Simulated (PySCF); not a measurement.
Work out the structure from these simulated measurements.

Formula: C4H10N2OSi2.

| Item | Value |
| --- | --- |
| 1H NMR | chemical shifts (computed TMS as zero) by class: 5.00 (1 H), 4.87 (1 H), 4.84 (1 H), 3.67 (3 H), 1.77 (1 H), 1.33 (1 H), 0.85 (1 H), 0.62 (1 H) ppm [GIAO PBE0/pcSseg-1] |
| 13C NMR | chemical shifts (computed TMS as zero) by class: 125.4 (1 C), 52.6 (1 C), 15.0 (1 C), 8.8 (1 C) ppm [GIAO PBE0/pcSseg-1] |
| Dipole | 5.32 D [CAM-B3LYP/def2-SVPD] |
| Polarisability | 108.7 au [CAM-B3LYP/def2-SVPD] |
| Valence photoelectron | vertical ionisation energy: 9.85 eV [ΔSCF CAM-B3LYP/def2-SVPD] |
| UV, strongest line | among the 10 lowest singlet transitions: S10 at 8.01 eV (155 nm, f = 0.018) [TDDFT CAM-B3LYP/def2-SVPD] |
| NMR, other nuclei | isotropic shieldings of nuclei other than C and H, by class: -35 (1 N), 232 (1 N), 299 (1 O), 350 (1 Si), 374 (1 Si) ppm [GIAO PBE0/pcSseg-1] |
| UV, first state | lowest singlet excitation: 6.73 eV (184 nm, f = 0.009) [TDDFT CAM-B3LYP/def2-SVPD] |
| Triplet | lowest triplet excitation (Tamm–Dancoff): 6.19 eV [TDA CAM-B3LYP/def2-SVPD] |
| Rotational structure | rotational constants A, B, C: 2.284, 0.674, 0.560 GHz [PBE0-D3(BJ)/def2-SVP] |

Electronic properties: PySCF, gas phase, density fitting. Levels stand in brackets. One conformer (not necessarily the lowest) at the PBE0-D3(BJ)/def2-SVP geometry, without solvent, vibrations or thermal averaging. NMR values are class means; diastereotopic atoms form classes of their own.

Task: Give a SMILES that accounts for the data.

Result: Numbering: `[CH3:1][O:2][Si@@H:3]1[CH2:4][C@H:5]([C:6]#[N:7])[SiH2:8][NH:9]1`. Its formula, C4H10N2OSi2, gives 3 degrees of unsaturation: 1 ring and 2 π bonds in the structure found. 4 carbons fall into 4 classes; from least to most shielded: nitrile carbon [C6] (125.4 ppm), methoxy carbon [C1] (52.6 ppm), ring sp3 carbon bound to silicon [C4] (15.0 ppm), ring sp3 carbon bound to silicon [C5] (8.8 ppm). Hydrogen classes from least to most shielded: 1 H on an oxygen-bound silicon, Si3 (5.00 ppm), 1 H on an SiH2 silicon, Si8 (4.87 ppm), 1 H on an SiH2 silicon, Si8 (4.84 ppm), 3 H on a methoxy carbon, C1 (3.67 ppm), 1 H on an sp3 carbon bound to silicon, C5 (1.77 ppm), 1 H on an sp3 carbon bound to silicon, C4 (1.33 ppm), 1 H on an sp3 carbon bound to silicon, C4 (0.85 ppm), 1 H on a nitrogen bridging silicon atoms, N9 (0.62 ppm). The other shieldings belong to: -35 ppm, nitrile nitrogen [N7]; 232 ppm, nitrogen bridging silicon atoms [N9]; 299 ppm, silyl ether oxygen [O2]; 350 ppm, oxygen-bound silicon [Si3]; 374 ppm, SiH2 silicon [Si8]. The first electron is taken from the HOMO, whose largest Löwdin shares are 0.37 on the nitrogen bridging silicon atoms, 0.11 on the silyl ether oxygen, 0.10 on the SiH2 silicon and 0.09 on the oxygen-bound silicon. The optimised geometry has point group C1 and is an asymmetric top. Structure: `CO[Si@@H]1C[C@H](C#N)[SiH2]N1`. Computed isomers that give other values at the same levels: `Cc1cc(N([SiH3])[SiH3])on1` (13C chemical shifts (computed TMS as zero) by class: 174.4 (1 C), 164.7 (1 C), 85.1 (1 C), 13.9 (1 C) ppm); `CO[Si@@H]1C[C@@H](C#N)[SiH2]N1` (smallest rotational constant: 0.609 GHz; this holds for the one conformer computed); `N#CCO[Si@H]1CC[SiH2]N1` (13C chemical shifts (computed TMS as zero) by class: 122.4 (1 C), 52.0 (1 C), 7.2 (1 C), 4.8 (1 C) ppm). The assignments are read from this structure; whether some other isomer fits the data as well wasn't checked. The mirror image fits equally.

Wall time of the runs with 19 atoms in the input: PBE0/pcSseg-1 NMR shielding (3 runs), 36 to 99 s each; PBE0-D3(BJ)/def2-SVP geometry optimisation (2 runs), 2.7 to 9 min each; TDDFT CAM-B3LYP/def2-SVPD, 16 min. They ran on one thread of Arm Neoverse N1 or Arm Neoverse V2. Each time covers all that its run computed. The hosts were shared, so the times are rough.
